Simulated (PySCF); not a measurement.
Run record for `CCC#C[BH2-][AsH3+]`: LDA/def2-SVPD, fitting basis def2-universal-jkfit, level shift 0.2 Eh, TDA, 3 singlets.

Method: TDA LDA/def2-SVPD, vertical, gas phase, core orbitals frozen in the response (PySCF 2.14.0, density-fitted response routines). Geometry: GFN2-xTB. The input is one job of a driver script: a line of settings, then coordinates in Å.

Command:
```bash
OMP_NUM_THREADS=1 python probes_run.py task.json out
```

Input:
```
{"job": {"kind": "uv", "xc": "LDA", "basis": "def2-SVPD", "nstates": 3, "ntriplets": 0, "tda": true, "scf": {"aux": "def2-universal-jkfit", "level_shift": 0.2}}, "charge": 0, "multiplicity": 1}
C     -2.316790     0.837831     0.706527
C     -1.981228     0.669178    -0.776764
C     -0.619661     0.189713    -0.944078
C      0.512497    -0.210746    -1.060685
B      1.951831    -0.728254    -1.256306
As     2.438169    -0.821025     0.872302
H     -2.222431    -0.114206     1.226132
H     -3.335526     1.200722     0.827232
H     -1.636136     1.549727     1.170565
H     -2.092082     1.627859    -1.293492
H     -2.673097    -0.045494    -1.234152
H      2.736825     0.045456    -1.695689
H      2.060877    -1.853195    -1.618695
H      3.572559    -1.193139     1.789997
H      1.442741    -1.580548     1.667886
H      2.153853     0.435064     1.607809
```

Q: What does the run print?

A: 
```
final grid: 122840 points
cycle   1  E = -2413.5445754495  dE = -4.423e-01  |g| = 5.457e-01  |ddm| = 1.646e+01
cycle   2  E = -2413.5588719337  dE = -1.430e-02  |g| = 5.482e-01  |ddm| = 2.659e+00
cycle   3  E = -2413.6134120562  dE = -5.454e-02  |g| = 1.274e-01  |ddm| = 1.303e+00
cycle   4  E = -2413.6189859013  dE = -5.574e-03  |g| = 2.266e-02  |ddm| = 3.494e-01
cycle   5  E = -2413.6192098687  dE = -2.240e-04  |g| = 5.414e-03  |ddm| = 1.385e-01
cycle   6  E = -2413.6192226549  dE = -1.279e-05  |g| = 2.322e-03  |ddm| = 4.231e-02
cycle   7  E = -2413.6192243607  dE = -1.706e-06  |g| = 9.870e-04  |ddm| = 1.539e-02
cycle   8  E = -2413.6192246826  dE = -3.219e-07  |g| = 4.109e-04  |ddm| = 5.170e-03
cycle   9  E = -2413.6192247447  dE = -6.214e-08  |g| = 1.202e-04  |ddm| = 1.804e-03
cycle  10  E = -2413.6192247510  dE = -6.287e-09  |g| = 4.001e-05  |ddm| = 6.595e-04
cycle  11  E = -2413.6192247521  dE = -1.139e-09  |g| = 1.667e-05  |ddm| = 2.759e-04
cycle  12  E = -2413.6192247524  dE = -2.346e-10  |g| = 8.336e-06  |ddm| = 1.258e-04
level shift removed, Fock matrix diagonalised once more
converged SCF energy = -2413.6192247524

Static polarisability (au): isotropic 108.096, principal 77.276 101.978 145.034

Singlet excitations
state   eV       nm        f      main configurations
  1   4.1684    297.4   0.00019   H->L 1.00
  2   5.0173    247.1   0.08900   H->L+2 0.52, H-1->L 0.42
  3   5.0515    245.4   0.00080   H->L+1 0.99
```

H and L stand for HOMO and LUMO; the number after each pair is its weight.

Q: How does the lowest singlet excitation compare with the HOMO–LUMO gap?

A: HOMO -5.81 eV and LUMO -1.70 eV give a gap of 4.11 eV; S1 at 4.17 eV lies 0.06 eV above it.

Q: Which computed singlet has the largest oscillator strength, and what do all of them sum to?

A: State 2 at 5.02 eV (247 nm), f = 0.089; the 3 states sum to 0.090.

In short: SCF converged in 12 cycles with 218 basis and 821 fitting functions; HOMO -5.81 eV, LUMO -1.70 eV; lowest singlet 4.17 eV; mean polarisability 108.1 au.

 Relativistic effects, spin–orbit coupling among them, are left out although an element past zinc is present.

Hardware: an Arm Neoverse V2 with one thread, on a shared host. Cost: 20 s of wall time, 0.68 GiB resident at most.
